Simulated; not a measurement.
A set of 12 reactions (ligand exchange), with CCSD(T)/CBS values in kJ/mol:

```tsv
reaction	ΔE
`C[NH][Zr]([OH])([F])[Cl]` + `N=C=O` → `O=C=[N][Zr]([OH])([F])[Cl]` + CH₃NH₂	-62.6
`NC1=C[SiH]1[SiH3]` + `[NH2][AlH2]` → `[AlH2][NH][SiH3]` + `NC1=C[SiH2]1`	-48.1
`[OH][Al]([Cl])[O][SiH3]` + H₂S → `[OH][Al]([SH])[O][SiH3]` + HCl	47.8
`C=CS[Si](O)(O)O` + `CNC` → `CN(C)[Si](O)(O)O` + `C=CS`	-5.3
`[SiH3]B(Cl)Cl` + `CCO` → `CCOB(Cl)Cl` + SiH₄	-154.8
`O[SiH2]C[SiH2]O` + `[OH][AlH2]` → `O[SiH2][O][AlH2]` + `C[SiH2]O`	-109.9
`N[SiH](F)[CH2][AlH2]` + `OCF` → `N[SiH](F)OCF` + `[CH3][AlH2]`	-64.3
`N[SiH](N)Cl` + HCl → `N[SiH](Cl)Cl` + NH₃	-31.8
`[F][Zn][CH2][SiH3]` + `[SiH3]SS` → `[SiH3]SS[SiH3]` + `[CH3][Zn][F]`	-55.8
`[SiH3]SC[SiH2]Cl` + CH₃OH → `CO[SiH2]Cl` + `CS[SiH3]`	-107.8
`CO[SiH](Cl)O[SiH3]` + H₂S → `[SiH3]O[SiH](S)Cl` + CH₃OH	56.4
`C[C](=N)[AlH2]` + `OC=S` → `[AlH2][O]C=S` + `CC=N`	-151.5
```

Computed with an electronic-structure code on PBE0-D4/def2-TZVP structures; ΔE is electronic, products minus reactants. CCSD(T)/CBS adds triple-zeta CCSD(T) − MP2 to the extrapolated MP2 energy (def2 sets, frozen cores). This one scheme is used for every species. Functionals use def2-TZVPP. B3LYP here is the variant with VWN-RPA as its local correlation; programs differ in this. Elements past krypton have def2 core potentials. For Zr outer-core shells are correlated without core-valence functions, which leaves a few kJ/mol of doubt a bond. Scalar relativity is left out up to krypton. One conformer a species, not always the lowest. Close contacts that the SMILES don't draw, and that count in the energies: Al···F 2.03 Å in `N[SiH](F)[CH2][AlH2]`.

Task: Give the mean, mean absolute and largest difference (level minus CCSD(T)/CBS, kJ/mol) for: r2SCAN-D4, PBE0-D4, ωB97M-V, B2PLYP, PBE, PBE0, B3LYP, MP2/def2-TZVPP, SCS-MP2/def2-TZVPP, CCSD/def2-TZVPP, MP2/def2-QZVPP, HF/CBS(def2), MP2/CBS(def2), CCSD/CBS(def2). (Best estimate.)

Result: the program gave:
| level | mean | mean absolute | largest |
| --- | --- | --- | --- |
| r2SCAN-D4 | 0.7 | 2.7 | 7.3 |
| PBE0-D4 | 3.5 | 6.6 | 13.8 |
| ωB97M-V | -0.1 | 2.0 | -6.7 |
| B2PLYP | -2.9 | 4.0 | -9.8 |
| PBE | 5.3 | 9.2 | 20.8 |
| PBE0 | 2.6 | 5.3 | 13.2 |
| B3LYP | -2.6 | 4.4 | -12.0 |
| MP2/def2-TZVPP | -2.0 | 2.1 | -9.6 |
| SCS-MP2/def2-TZVPP | -3.5 | 5.0 | -9.8 |
| CCSD/def2-TZVPP | -1.8 | 4.7 | 6.2 |
| MP2/def2-QZVPP | -2.1 | 2.4 | -7.5 |
| HF/CBS(def2) | -12.3 | 18.8 | -34.3 |
| MP2/CBS(def2) | -1.8 | 2.5 | -5.8 |
| CCSD/CBS(def2) | -1.6 | 2.8 | -4.9 |

The largest T1 diagnostic in the set is 0.018, for `N=C=O` (customary mark 0.02).

CCSD(T)/CBS is a level of theory with its own doubt, and the functionals carry their triple-zeta basis error, so these figures describe this set and don't rank the functionals.

Wall times of runs on species here (2 to 16 atoms): PBE0-D4/def2-TZVPP single point (45 runs), 0.2 to 39 s each on 2 to 4 threads, plus one NVIDIA H100 GPU for 5 of the runs; wB97M-V/def2-TZVPP single point (45 runs), 0.7 to 67 s each on 2 to 4 threads, plus one NVIDIA H100 GPU for 5 of the runs; CCSD(T)/def2-TZVPP single point (42 runs), 0.25 s to 5.3 min each on 2 to 4 threads, plus one NVIDIA H100 GPU for 7 of the runs; PBE0-D4/def2-TZVP vibrational analysis (34 runs), 1.5 s to 3.2 min each on 2 to 4 threads, plus one NVIDIA H100 GPU for 3 of the runs. They ran on various AMD EPYC, Arm Neoverse and Intel Xeon processors (where recorded). Some hosts and some GPUs were shared with other jobs. The program was a development build.
